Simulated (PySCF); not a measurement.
Isomers of C6H3NO2, one GFN2-xTB conformer each. Single-point energies are computed at PBE0/pcSseg-1 (PySCF, gas phase, no added dispersion term), electronic only.

Question: Rank them by PBE0/pcSseg-1 energy, lowest first (kJ/mol).
A. `[CH2:1]=[C:2]1[C:3]([C:4]#[N:5])=[C:6]1[O:7][CH:8]=[O:9]` with C3–C6–O7–C8 0°, C6–O7–C8–O9 0°
B. `N#Cc1cccoc1=O`
C. `[N:1]#[C:2][C:3]#[C:4]/[CH:5]=[CH:6]\[C:7](=[O:8])[OH:9]` with C5–C6–C7–O8 0°, C6–C7–O9–H 180°

Answer: B (0.0), C (141.9), A (293.0).

As drawn, the highest has a three-membered ring, which the lowest lacks. GFN2-xTB itself gives, in the same order: 0.0, 162.4, 270.3. Both levels put the same isomer lowest; measured from each level's own lowest isomer, the values differ by up to 22.7 kJ/mol (C=C1C(C#N)=C1OC=O: 270.3 against 293.0).

Q: Which frontier levels, dipoles and rotational constants go with these structures?

A: 
```tsv
SMILES	HOMO (eV, PBE0/pcSseg-1)	LUMO (eV)	dipole (D)	A, B, C (MHz)
N#Cc1cccoc1=O	-7.70	-2.91	7.26	3147, 1548, 1038
N#CC#C/C=C\C(=O)O	-8.12	-3.11	5.66	4430, 772.2, 657.6
C=C1C(C#N)=C1OC=O	-6.88	-2.42	4.84	1988, 1535, 866.1
```

Run times: 3 timed runs behind this (PBE0/pcSseg-1 NMR shielding; inputs of 12 atoms) needed 18 to 20 s of wall time each, on one thread (processor not recorded).
